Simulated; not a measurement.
Reactions of `CC1CCN1`.

Isolated molecules relaxed with PBE0-D4/def2-TZVP; ΔE leaves out vibrations. CCSD(T)/CBS is the MP2 limit (def2-TZVPP, def2-QZVPP) plus CCSD(T) − MP2 in def2-TZVPP, frozen cores. This one scheme is used for every species, atoms too. Functionals use def2-TZVPP. No spin–orbit coupling; open shells (•) take unrestricted orbitals. Spin–orbit coupling would lower the free atoms: a little for C. Elements past krypton have def2 core potentials. For In, Sn outer-core shells are correlated without core-valence functions, so the limit isn't a true one: a few kJ/mol of doubt a bond, and 10 to 20 or more in all where bonds break to atoms. Each species was taken in one conformer, which may not be the lowest.

```
                                                  reaction  PBE0-D4 (kJ/mol)  ωB97M-V (kJ/mol)
                              `CC1CCN1` → 4 C• + 9 H• + N•              5551              5522
   `CC1CCN1` + `N[CH2][SnH3]` → `CN[CH2][SnH3]` + `C1CNC1`                36                38
                           `CC1CCN1` + H₂ → `C1CNC1` + CH₄               -56               -55
`CC1CCN1` + `[NH2][InH][OH]` → `C[NH][InH][OH]` + `C1CNC1`                56                58
                                     `CC1CCN1` → `NC1CCC1`               -23               -22
                  `CC1CCN1` → `[CH2]` (triplet) + `C1CNC1`               445               451
```

(1) Give the CCSD(T)/CBS values in the same order. (An estimate is asked.)

Largest T1 diagnostic: 0.016, for `[NH2][InH][OH]`.

Results:

(1) Computed: 5494, 38, -54, 58, -23, 449 kJ/mol.

Wall times of runs on species here (2 to 14 atoms): PBE0-D4/def2-TZVPP single point (10 runs), 0.05 to 4.3 s each on 2 to 4 threads, plus one NVIDIA H100 GPU for one of the runs; PBE0-D4/def2-TZVP vibrational analysis (6 runs), 0.15 s to 2 min each on 2 to 4 threads. They ran on various AMD EPYC and Arm Neoverse processors (where recorded). Some hosts and some GPUs were shared, and the program was a development build.
